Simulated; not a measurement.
`N[SiH2]CCF` + `[NH2][GeH2][NH2]` → `N[SiH2][NH][GeH2][NH2]` + `CCF`  (ligand exchange at the Si–C bond)

Gas-phase electronic energies from the program, PBE0-D4/def2-TZVP geometries. CBS: MP2 limit from def2 TZ/QZ plus the TZ coupled-cluster correction, frozen cores. DFT in def2-TZVPP. For Ge outer-core shells are correlated without core-valence functions, which leaves a few kJ/mol of doubt a bond. Scalar relativity is left out up to krypton. Each species was taken in one conformer, which may not be the lowest.

| level | ΔE (kJ/mol) | difference from CCSD(T)/CBS |
| --- | --- | --- |
| ωB97X-V | -81.0 | 2.8 |
| PBE | -73.5 | 10.3 |
| r2SCAN | -80.4 | 3.4 |
| HF/def2-TZVPP | -91.2 | -7.4 |
| MP2/def2-TZVPP | -86.4 | -2.6 |
| SCS-MP2/def2-TZVPP | -87.2 | -3.4 |
| CCSD(T)/def2-TZVPP | -84.5 | -0.7 |
| MP2/def2-QZVPP | -86.2 | -2.4 |
| MP2/CBS(def2) | -85.7 | -1.9 |
| CCSD/CBS(def2) | -84.1 | -0.3 |
| CCSD(T)/CBS | -83.8 | 0 |

Largest T1 diagnostic among the species: 0.011.

From PBE to PBE0 (25 % exact exchange), in def2-TZVPP and without D4, ΔE moves by −3.1 kJ/mol. In def2-TZVPP, CCSD(T) changes the Hartree–Fock value by +6.7 kJ/mol (the triples alone add +0.4 kJ/mol) and MP2 changes it by +4.8 kJ/mol.

CCSD(T)/CBS has its own doubt, a few kJ/mol and more with outer-core shells, so smaller differences from it don't rank the levels.

Wall-clock times of runs on species here (8 to 14 atoms): PBE0-D4/def2-TZVPP single point (4 runs), 1.1 to 4.4 s each on 2 to 4 threads, plus one NVIDIA H100 GPU for one of the runs; PBE0-D4/def2-TZVP vibrational analysis (2 runs), 30 to 41 s each on 2 threads. They ran on AMD EPYC 7R13 or Arm Neoverse V1 (where recorded). Some hosts and some GPUs were shared with other jobs. The program was a development build.
